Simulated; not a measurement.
Final energies of [tin monoxide]+ in kcal/mol relative to the state "doublet", each level at its own relaxed geometry (unnamed code in def2-TZVP with def2 ECPs; correlated levels with the program's default frozen cores; the program runs unrestricted). These are local relaxations, not a global search.

The multiplicity alone is fixed; the levels may sit in different spatial states of the open shells.

CCSD(T) started from a stationary point reached with PBE0/def2-TZVP with def2 ECPs, and so inherits that basin.

The structure taken as zero, at frozen-core CCSD(T)/def2-TZVP with def2 ECPs:

```xyz
2

Sn     0.9863     0.0016    -0.0234
O     -0.9863    -0.0016     0.0234
```
Charge +1, spin multiplicity 2.

```json
[
 {"state": "doublet", "ends at CCSD(T) as": "bonds of the start (C∞v)", "PBE": "0.0", "r2SCAN": "0.0", "B3LYP (VWN5)": "0.0", "PBE0": "0.0", "CCSD(T)": "0.0"},
 {"state": "quartet", "ends at CCSD(T) as": "bonds of the start (C∞v)", "PBE": "69.1", "r2SCAN": "67.9", "B3LYP (VWN5)": "66.2", "PBE0": "64.4", "CCSD(T)": "62.7"}
]
```

Frozen orbitals beyond the core potentials: 5. Spin–orbit coupling is left out, which matters for heavy atoms.
